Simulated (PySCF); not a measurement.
A PySCF script (with the pyscf-properties extension) for the NMR shieldings of `[SiH]1(C)C[SiH2]C1`, C3H10Si2, on a GFN2-xTB geometry:

```python
import basis_set_exchange as bse
import numpy as np
from pyscf import gto, dft
from pyscf.prop import nmr

atoms = """
C     2.130614   -0.299567   -0.536730
Si    0.625709   -0.342021    0.616707
C    -0.926361   -1.168189   -0.158867
Si   -1.881350    0.494698   -0.199202
C    -0.368525    1.302498    0.659472
H     2.547830   -1.292207   -0.672857
H     1.861606    0.084644   -1.515837
H     2.915028    0.334245   -0.135486
H     1.010395   -0.865823    1.936359
H    -1.386574   -1.923784    0.471981
H    -0.770699   -1.631538   -1.129656
H    -3.118852    0.513825    0.584799
H    -2.147184    1.002363   -1.548524
H    -0.575347    1.667765    1.661813
H     0.079296    2.131081    0.116771
"""
names = dict.fromkeys(["C", "Si", "H"], "pcSseg-1")
basis = {el: gto.basis.parse(bse.get_basis(n, elements=[el], fmt="nwchem")) for el, n in names.items()}
mol = gto.M(atom=atoms, basis=basis, charge=0, verbose=0)
mf = dft.RKS(mol, xc="PBE0")
mf.grids.level = 2
mf.grids.alignment = dft.numint.BLKSIZE   # the property module wants whole blocks of grid points
mf.conv_tol = 1e-9
mf.kernel()

calc = nmr.RKS(mf)   # GIAO
C = mf.mo_coeff
Co = C[:, mf.mo_occ > 0]
resp = mf.gen_response(singlet=True, hermi=2)
def vind(x):   # induced exchange potential for any number of trial vectors
    d = np.einsum("pi,xij,qj->xpq", C, 2 * x.reshape(-1, C.shape[1], Co.shape[1]), Co, optimize=True)
    return np.einsum("xpq,pi,qj->xij", resp(d - d.transpose(0, 2, 1)), C, Co, optimize=True).ravel()
mo1, _ = nmr.rhf.solve_mo1(calc, with_cphf=vind)
sigma = calc.kernel(mo1)
for i, s in enumerate(sigma):   # ppm
    print("%2d %-2s %9.2f" % (i, mol.atom_pure_symbol(i), np.trace(s) / 3))
```

**Question.** What are the results?

**Answer.** 
```
 0 C     186.80
 1 Si    353.81
 2 C     188.20
 3 Si    387.01
 4 C     188.17
 5 H      31.39
 6 H      31.31
 7 H      31.39
 8 H      26.52
 9 H      31.01
10 H      31.31
11 H      26.85
12 H      26.85
13 H      31.01
14 H      31.30
```

These numbers come from an equivalent density-fitted implementation of the same equations, which agrees with the script to about 0.01 ppm for H and up to a few tenths of a ppm for heavy atoms, so last digits may differ.

Size and cost of the density-fitted run: 149 basis functions, roughly 60 core-seconds.
